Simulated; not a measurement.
Reaction (formal hydrolysis of the Si–F bond): `F[SiH2]C[SiH2]Cl` + H₂O → `O[SiH2]C[SiH2]Cl` + H–F

Computed with an electronic-structure code on PBE0-D4/def2-TZVP structures; ΔE is electronic, products minus reactants. CCSD(T)/CBS is the MP2 limit (def2-TZVPP, def2-QZVPP) plus CCSD(T) − MP2 in def2-TZVPP, frozen cores. This one scheme is used for every species. DFT in def2-TZVPP. Each species was taken in one conformer, which may not be the lowest.

`F[SiH2]C[SiH2]Cl`:

Cartesian coordinates in Å:
```
F 0.394 -2.864 0.561
Si 0.378 -1.551 -0.356
C -0.155 -0.099 0.673
Si -0.232 1.539 -0.204
Cl -0.840 3.002 1.109
H -0.572 -1.795 -1.468
H 1.750 -1.357 -0.883
H 0.536 0.000 1.518
H -1.149 -0.311 1.085
H -1.212 1.505 -1.316
H 1.101 1.931 -0.719
```

H₂O:

Cartesian coordinates in Å:
```
O 0.240 0.254 0.171
H 0.469 -0.437 -0.455
H -0.710 0.183 0.284
```

`O[SiH2]C[SiH2]Cl`:

```xyz
12

O     1.027   -1.761   -0.731
Si   -0.538   -1.246   -0.638
C    -0.643    0.576   -0.231
Si    0.570    1.115    1.070
Cl    0.144    3.041    1.680
H     1.541   -1.525   -1.503
H    -1.257   -1.512   -1.915
H    -1.144   -2.034    0.461
H    -1.658    0.788    0.124
H    -0.483    1.178   -1.131
H     0.490    0.251    2.272
H     1.953    1.129    0.542
```

H–F:

Z-matrix (Å, degrees):
```
F
H 1 0.920
```

(1) Is it downhill or uphill in electronic energy at CCSD(T)/CBS, and by how much? (Estimate.)

(2) What do these levels give: PBE0-D4, ωB97M-V, PBE0, HF/def2-TZVPP, SCS-MP2/def2-QZVPP, HF/CBS(def2)? (Best estimate.)

Largest T1 diagnostic among the species: 0.010.

## Answers

(1) The program gave: Uphill: ΔE = +10.4 kcal/mol.

(2) Computed: PBE0-D4 9.8, ωB97M-V 10.5, PBE0 10.4, HF/def2-TZVPP 12.1, SCS-MP2/def2-QZVPP 10.7, HF/CBS(def2) 12.6 kcal/mol.

In def2-TZVPP, CCSD(T) changes the Hartree–Fock value by −2.0 kcal/mol (the triples alone add −0.3 kcal/mol) and MP2 changes it by −2.4 kcal/mol. The D4 term adds −1.1 kcal/mol with B3LYP and −0.6 kcal/mol with PBE0; it sums over pairs of atoms, weighted by their polarisabilities, and B3LYP, whose exchange is more repulsive, gets the larger term.

B3LYP here is the variant with VWN-RPA as its local correlation; programs differ in this.

Wall-clock times of runs on species here (2 to 12 atoms): B97M-V/def2-TZVPP single point (3 runs), 0.45 to 8 s each on 2 to 4 threads; CCSD(T)/def2-QZVPP single point (2 runs), 0.75 to 1.4 s each on 2 threads; PBE0-D4/def2-TZVPP single point (4 runs), 0.15 to 5.5 s each on 2 to 4 threads; wB97M-V/def2-TZVPP single point (4 runs), 0.55 to 17 s each on 2 to 4 threads; MP2/def2-QZVPP single point (2 runs), 20 to 30 s each on 4 threads; CCSD(T)/def2-TZVPP single point (4 runs), 0.25 s to 4.1 min each on 2 to 4 threads. The processor was Arm Neoverse V2 (where recorded). Some hosts were shared with other jobs. The program was a development build.
